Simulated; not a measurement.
Am LVIII, 38 electrons, occupied as [Kr] 4d2.

Method: Dirac Kohn-Sham, exchange-only PBE, spin-unpolarised, spherical densities, finite nucleus; open shells fill j = l - 1/2 first; Fermi nuclear charge, rms radius 5.9048 fm; computed with a radial shooting solver on a logarithmic mesh with Libxc functionals.

Energy parts (eV):
total: -760422.36
kinetic: 963002.84
electron-nucleus: -1852666.20
Hartree: 139435.54
exchange: -10194.54

Orbitals (lengths in bohr, moments of r in powers of bohr; r(max) is where P^2 peaks):
orbital  occ.  eigenvalue (eV)  <1/r>    r(max)      <r^2>
1s1/2       2        -128285.9  129.8  0.007664  0.0002392
2s1/2       2        -26846.88  33.09   0.04621   0.003496
2p1/2       2        -26062.09  33.09   0.03265   0.002388
2p3/2       4        -21561.94  23.68   0.04197   0.003542
3s1/2       2        -9112.288  12.17    0.1299    0.02211
3p1/2       2        -8759.497  12.08    0.1199    0.01973
3p3/2       4        -7681.640  9.595    0.1378    0.02536
3d3/2       4        -7135.684  9.471    0.1055    0.01883
3d5/2       6        -6918.565  8.988    0.1102    0.02030
4s1/2       2        -4283.007  5.760    0.2758    0.08775
4p1/2       2        -4124.595  5.683    0.2698    0.08518
4p3/2       4        -3764.645  4.820    0.2982     0.1022
4d3/2       2        -3524.340  4.699    0.2805    0.09412
4d5/2       0        -3451.314  4.529    0.2880    0.09865

The highest occupied level is 4d3/2 at -3524.3 eV. The density falls to 0.001 e/bohr^3 at r = 0.79 bohr.

Cost: the run behind this took 0.09 s of wall time on one thread (processor not recorded).
